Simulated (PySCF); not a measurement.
Screening by computed properties: pick the candidate that meets the target.

All species are isolated and taken at one optimised geometry (atoms past krypton carry core potentials, spin–orbit coupling is left out); the electronic structure was computed with PySCF and density fitting.

Dipoles, sizes and rotational constants follow the conformer. The torsions of the flexible species, by atom-mapped SMILES:
- `[CH3:1][CH:2]([CH3:3])[CH:4]([F:5])[F:6]`: C1–C2–C4–F5 -177°
- `[PH3+:1][BH2-:2][c:3]1[cH:4][cH:5][n:6][cH:7][cH:8]1`: P1–B2–C3–C4 89°
- `[CH3:1][C@@H:2]([F:3])[C@@H:4]([CH3:5])[F:6]`: C1–C2–C4–C5 -169°
- `[CH:1]#[C:2][SiH2:3][As:4]([SiH3:5])[SiH2:6][PH2:7]`: C2–Si3–As4–Si5 -35°, Si3–As4–Si6–P7 -155°, H–P7–Si6–As4 -72°, H–P7–Si6–As4 -166°

The conformers of `O=CO[C@@H]1C[O][GeH2][O]1` aren't listed.

(1) Wanted: lowest singlet excitation below 7 eV (TDDFT CAM-B3LYP/def2-SVPD) and dipole moment above 1.6 D (CAM-B3LYP/def2-SVPD), at PBE0-D3(BJ)/def2-SVP geometries. Which candidate meets both?
A. `CC(C)C(F)F`
B. `C#C[Te]C#C`
C. `C#C[SiH2][As]([SiH3])[SiH2]P`
D. `C[C@@H](F)[C@@H](C)F`
E. `[PH3+][BH2-]C1=CC=NC=C1`

(2) Wanted: smallest rotational constant between 0.6 GHz and 0.8 GHz (PBE0-D3(BJ)/def2-SVP) and electronic spatial extent ⟨r²⟩ about the centre of nuclear charge above 1000 bohr² (CAM-B3LYP/def2-SVPD), at PBE0-D3(BJ)/def2-SVP geometries. Which candidate meets both?
A. `c1c(C)sc2c1scc2`
B. `C#C[SiH2][As]([SiH3])[SiH2]P`
C. `CC(C)C(F)F`
D. `c1(ccncc1)[BH2-][PH3+]`

(3) Wanted: HOMO–LUMO gap between 7.4 eV and 11 eV (CAM-B3LYP/def2-SVPD) and vertical ionisation energy below 10 eV (ΔSCF CAM-B3LYP/def2-SVPD), at PBE0-D3(BJ)/def2-SVP geometries. Which candidate meets both?
A. `CC(C)C(F)F`
B. `CC1=CC2=C(C=CS2)S1`
C. `O=CO[C@@H]1C[O][GeH2][O]1`
D. `F[C@H](C)[C@@H](C)F`
E. `C#C[Te]C#C`

## Answers

(1) E. Computed values:
| species | lowest singlet excitation | dipole moment |
| --- | --- | --- |
| C#C[Te]C#C | 3.65 eV | 0.10 D |
| [PH3+][BH2-]C1=CC=NC=C1 | 4.97 eV | 5.68 D |
| C#C[SiH2][As]([SiH3])[SiH2]P | 5.77 eV | 0.94 D |
| C[C@@H](F)[C@@H](C)F | 8.73 eV | 2.60 D |
| CC(C)C(F)F | 9.01 eV | 2.26 D |

(2) A. Computed values:
```csv
species,smallest rotational constant,electronic spatial extent ⟨r²⟩ about the centre of nuclear charge
C#C[SiH2][As]([SiH3])[SiH2]P,0.542 GHz,2376 bohr²
c1c(C)sc2c1scc2,0.694 GHz,1584 bohr²
c1(ccncc1)[BH2-][PH3+],0.873 GHz,1359 bohr²
CC(C)C(F)F,2.381 GHz,594 bohr²
```

(3) B. Computed values:
| species | HOMO–LUMO gap | vertical ionisation energy |
| --- | --- | --- |
| C#C[Te]C#C | 7.26 eV | 8.39 eV |
| CC1=CC2=C(C=CS2)S1 | 7.53 eV | 7.90 eV |
| O=CO[C@@H]1C[O][GeH2][O]1 | 10.08 eV | 10.47 eV |
| F[C@H](C)[C@@H](C)F | 11.85 eV | 11.61 eV |
| CC(C)C(F)F | 12.02 eV | 11.73 eV |

Wall-clock times: TDDFT CAM-B3LYP/def2-SVPD (7 runs, 7 to 17 atoms), 28 s to 7.9 min each; PBE0-D3(BJ)/def2-SVP geometry optimisation (4 runs, 14 to 17 atoms), 40 s to 5.3 min each. They ran on one thread of Arm Neoverse V1 (where recorded). This isn't a like-for-like benchmark. Some hosts were shared, so the times are rough.
